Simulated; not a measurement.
Neutral francium, 87 electrons, occupied as [Rn] 7p(1/2: 1, 3/2: 0) (not the ground configuration). Method: Dirac Kohn-Sham, BLYP, spin-unpolarised, spherical densities, finite nucleus; Fermi nuclear charge, rms radius 5.6951 fm; computed with a radial shooting solver on a logarithmic mesh with Libxc functionals.

Spin-orbit splittings of the eigenvalues, e(l+1/2) - e(l-1/2), with zeta = 2 splitting/(2l+1) and mean radii in bohr:

shell  occ.  splitting (eV)  zeta (eV)  <r> j=l-1/2  <r> j=l+1/2
2p        6            2910       1940      0.05011      0.05966
3p        6           660.1      440.1       0.1506       0.1679
3d       10           137.6      55.04       0.1453       0.1505
4p        6           167.0      111.3       0.3495       0.3850
4d       10           31.08      12.43       0.3850       0.3960
4f       14           7.620      2.177       0.3945       0.4002
5p        6           35.84      23.89       0.7891       0.8720
5d       10           4.967      1.987        1.017        1.050
6p        6           4.591      3.061        2.052        2.348
7p        1          0.2464     0.1643        7.386        8.374

Cost: the calculation behind this took 0.21 s on one thread (processor not recorded).
